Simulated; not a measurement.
These are the eigenvalues of the occupied orbitals of an atom or ion with whole-number occupations (eV). Method: non-relativistic Kohn-Sham, LB94 model potential, spin-polarised, spherical densities, point nucleus; computed with a radial shooting solver on a logarithmic mesh with Libxc functionals.

orbital  eigenvalue
1s down   -92911.87
1s up     -92900.04
2s up     -22433.60
2s down   -22382.18
2p up     -22221.17

Which element is it, and in what charge state? The configuration may be excited. Open shells, if any, are filled with parallel spins first.

Answer. Z = 84, polonium, charge +79: Po79+ in [He] 2s2 2p1. The list shows which subshells hold electrons but not how many an open one holds; the 1s level, -3414.4 hartree, gives Z - s = 82.6 by -(Z - s)^2/2, which with screening narrows Z to a few neighbours, and the depths of the outer levels then fix element, charge and occupations together.

Time and hardware: the calculation behind this took 0.04 s of wall time on one thread (processor not recorded).
